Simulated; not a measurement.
Reactions of CH₅ClGeO (`[OH][GeH2][CH2]Cl`).

Program: an electronic-structure code. Geometries: PBE0-D4/def2-TZVP. ΔE: electronic, gas phase. CBS: MP2 limit from def2 TZ/QZ plus the TZ coupled-cluster correction, frozen cores. This one scheme is used for every species. Functionals use def2-TZVPP. B3LYP here is the variant with VWN-RPA as its local correlation; programs differ in this. For Br, Ge, Se outer-core shells are correlated without core-valence functions, which leaves a few kJ/mol of doubt a bond. Scalar relativity is left out up to krypton. One conformer a species, not always the lowest.

```csv
reaction,B3LYP-D4 (kcal/mol)
`[OH][GeH2][CH2]Cl` + `O[SiH2]O` → `O[SiH2][O][GeH2][OH]` + `CCl`,-17.6
`[OH][GeH2][CH2]Cl` + HBr → `[OH][GeH2][Br]` + `CCl`,-25.9
`[OH][GeH2][CH2]Cl` + `CCF` → `CC(F)CCl` + `[OH][GeH3]`,2.6
`[OH][GeH2][CH2]Cl` + `C[Se]B(F)Cl` → `C[Se][GeH2][OH]` + `FB(Cl)CCl`,-5.0
`[OH][GeH2][CH2]Cl` + `FCSS` → `[OH][GeH2][S]S` + `FCCCl`,-17.5
`[OH][GeH2][CH2]Cl` + silanol → `[OH][GeH2][O][SiH3]` + `CCl`,-18.1
`[OH][GeH2][CH2]Cl` + `BN=C` → `C=NBCCl` + `[OH][GeH3]`,-3.7
`[OH][GeH2][CH2]Cl` + `N=CO` → `N=[C](O)[GeH2][OH]` + `CCl`,0.9
```

(1) Give the CCSD(T)/CBS values in the same order. (An estimate is asked.)

Largest T1 diagnostic: 0.016, for `BN=C`.

Answers

(1) The calculation gave: -16.3, -24.1, 2.7, -2.9, -17.4, -16.9, -3.0, 2.0 kcal/mol.

Wall times of runs on species here (2 to 11 atoms): PBE0-D4/def2-TZVPP single point (21 runs), 0.4 to 8.1 s each; PBE0-D4/def2-TZVP vibrational analysis (14 runs), 3.5 s to 2.5 min each. They ran on 2 to 4 threads of various AMD EPYC, Arm Neoverse and Intel Xeon processors (where recorded). Some hosts were shared, so the times are rough. The program was a development build.
